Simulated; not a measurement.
All-electron atom: Hs7+ in [Rn] 5f14 6d1.

Method: Dirac Kohn-Sham, PBE, spin-unpolarised, spherical densities, point nucleus; open shells are shared between the two j in proportion to 2j + 1; computed with a radial shooting solver on a logarithmic mesh with Libxc functionals.

Energy parts (hartree):
part                        energy
total                  -42954.3990
kinetic                 60003.0468
electron-nucleus      -117460.3085
Hartree                 15154.5899
exchange-correlation     -651.7271

Orbitals (lengths in bohr, moments of r in powers of bohr; r(90%) holds 90 % of the orbital's charge):
orbital  occ.  eigenvalue (hartree)      <r>  r(90%)  small-component weight
1s1/2       2             -6415.939  0.01044  0.0198                1.90e-01
2s1/2       2             -1283.334  0.04296  0.0692                4.63e-02
2p1/2       2             -1241.834  0.03382  0.0589                4.65e-02
2p3/2       4             -915.9741  0.04655  0.0759                3.59e-02
3s1/2       2             -342.2645   0.1134   0.169                1.62e-02
3p1/2       2             -323.8225   0.1055   0.161                1.61e-02
3p3/2       4             -245.6499   0.1282   0.193                1.30e-02
3d3/2       4             -219.2042   0.1095   0.171                1.29e-02
3d5/2       6             -205.3085   0.1158   0.179                1.22e-02
4s1/2       2             -97.83850   0.2439   0.350                6.23e-03
4p1/2       2             -89.24389   0.2403   0.349                6.11e-03
4p3/2       4             -67.30485   0.2822   0.407                4.91e-03
4d3/2       4             -54.59027   0.2742   0.405                4.69e-03
4d5/2       6             -50.93090   0.2855   0.420                4.43e-03
4f5/2       6             -34.20529   0.2655   0.405                4.08e-03
4f7/2       8             -33.14589   0.2708   0.412                3.97e-03
5s1/2       2             -26.69081   0.4867   0.685                2.30e-03
5p1/2       2             -23.00520   0.4977   0.706                2.18e-03
5p3/2       4             -16.92508   0.5823   0.825                1.69e-03
5d3/2       4             -11.74386   0.6222   0.899                1.46e-03
5d5/2       6             -10.87039   0.6486   0.937                1.36e-03
5f5/2       6              -4.88489   0.7836    1.19                9.24e-04
5f7/2       8              -4.71721   0.8022    1.22                8.87e-04
6s1/2       2              -7.06249    1.013    1.42                6.44e-04
6p1/2       2              -5.81356    1.089    1.54                5.55e-04
6p3/2       4              -4.60110    1.294    1.83                3.99e-04
6d3/2     0.4              -3.12844    1.566    2.24                2.70e-04
6d5/2     0.6              -3.00311    1.629    2.33                2.51e-04
6f5/2       0              -1.72739    2.388    3.42                1.25e-04
6f7/2       0              -1.71086    2.417    3.46                1.23e-04
7s1/2       0              -2.80433    2.073    2.88                1.81e-04
7p1/2       0              -2.41314    2.265    3.15                1.56e-04
7p3/2       0              -2.10319    2.569    3.56                1.30e-04
7d3/2       0              -1.59346    3.069    4.28                1.01e-04
7d5/2       0              -1.55204    3.148    4.39                9.76e-05

The highest occupied level is 6d5/2 at -81.719 eV. Summed over all electrons, <r^2> = 35.81 bohr^2, which gives a Langevin (diamagnetic) susceptibility term of -28.4 x 10^-6 cm^3/mol. The density falls to 0.001 e/bohr^3 at r = 2.84 bohr.

Time and hardware: the calculation behind this took 0.28 s on one thread (processor not recorded).
